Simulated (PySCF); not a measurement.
**31P chemical shifts**

[PySCF: GFN2-xTB structure; shieldings: GIAO PBE0/pcSseg-1; in vacuum; rapidly exchanging positions averaged; a single conformation; non-relativistic Hamiltonian]

Shieldings were converted by a linear fit to measured shifts: 31P: δ = 270.09 − 0.828σ (rms 18.1 ppm, 64 shifts vs H3PO4, solution or neat liquid). Occasional misses reach two or three times the rms, and more in compound classes unlike the fitted ones.

(1) Give the 31P shifts of `O=P1(P)CCOCC1`, `COc1cc(C)pcp1`, `FC(F)=C(F)/P=P/C[SiH3]`, `C#Cc1pcc(C)cc1C`, `Cc1ccpc(Cl)p1`, `COCC/P=P\CO`, `COc1pcpcc1C`.

(2) Order these by 31P shift, lowest first.
A. Cc1cpc(Cl)pc1
B. C[Si@@H](F)[SiH2]P
C. Cp1ccc2ccccc21

Results:

(1) 
```json
{"compound": "[O:1]=[P:2]1([PH2:3])[CH2:4][CH2:5][O:6][CH2:7][CH2:8]1", "environment": "P2: phosphorus bonded to 2 C, O, P, in a 6-membered ring", "δ (ppm)": "13.9"}
{"compound": "[O:1]=[P:2]1([PH2:3])[CH2:4][CH2:5][O:6][CH2:7][CH2:8]1", "environment": "P3: phosphorus bonded to P, 2 H", "δ (ppm)": "-141.5"}
{"compound": "[CH3:1][O:2][c:3]1[cH:4][c:5]([CH3:6])[p:7][cH:8][p:9]1", "environment": "P7: phosphorus bonded to 2 C, in a 6-membered ring", "δ (ppm)": "195.3"}
{"compound": "[CH3:1][O:2][c:3]1[cH:4][c:5]([CH3:6])[p:7][cH:8][p:9]1", "environment": "P9: phosphorus bonded to 2 C, in a 6-membered ring", "δ (ppm)": "153.9"}
{"compound": "[F:1][C:2]([F:3])=[C:4]([F:5])/[P:6]=[P:7]/[CH2:8][SiH3:9]", "environment": "P7: phosphorus bonded to C, P", "δ (ppm)": "574.6"}
{"compound": "[F:1][C:2]([F:3])=[C:4]([F:5])/[P:6]=[P:7]/[CH2:8][SiH3:9]", "environment": "P6: phosphorus bonded to C, P", "δ (ppm)": "435.8"}
{"compound": "C#Cc1pcc(C)cc1C", "environment": "phosphorus bonded to 2 C, in a 6-membered ring", "δ (ppm)": "224.3"}
{"compound": "[CH3:1][c:2]1[cH:3][cH:4][p:5][c:6]([Cl:7])[p:8]1", "environment": "P8: phosphorus bonded to 2 C, in a 6-membered ring", "δ (ppm)": "219.8"}
{"compound": "[CH3:1][c:2]1[cH:3][cH:4][p:5][c:6]([Cl:7])[p:8]1", "environment": "P5: phosphorus bonded to 2 C, in a 6-membered ring", "δ (ppm)": "207.8"}
{"compound": "[CH3:1][O:2][CH2:3][CH2:4]/[P:5]=[P:6]\\[CH2:7][OH:8]", "environment": "P5: phosphorus bonded to C, P", "δ (ppm)": "532.1"}
{"compound": "[CH3:1][O:2][CH2:3][CH2:4]/[P:5]=[P:6]\\[CH2:7][OH:8]", "environment": "P6: phosphorus bonded to C, P", "δ (ppm)": "469.2"}
{"compound": "[CH3:1][O:2][c:3]1[p:4][cH:5][p:6][cH:7][c:8]1[CH3:9]", "environment": "P6: phosphorus bonded to 2 C, in a 6-membered ring", "δ (ppm)": "195.8"}
{"compound": "[CH3:1][O:2][c:3]1[p:4][cH:5][p:6][cH:7][c:8]1[CH3:9]", "environment": "P4: phosphorus bonded to 2 C, in a 6-membered ring", "δ (ppm)": "166.3"}
```

(2) B (-256.0 ppm, phosphorus bonded to Si, 2 H), C (-17.8 ppm, ring phosphorus), A (225.2 ppm, phosphorus bonded to 2 C, in a 6-membered ring).

Timing: 10 timed runs behind this (PBE0/pcSseg-1 NMR shielding; inputs of 13 to 19 atoms) needed 14 s to 2.4 min of wall time each (median 47 s), on one thread of various Arm Neoverse and Intel Xeon processors (where recorded). Some hosts were shared, so the times are rough.
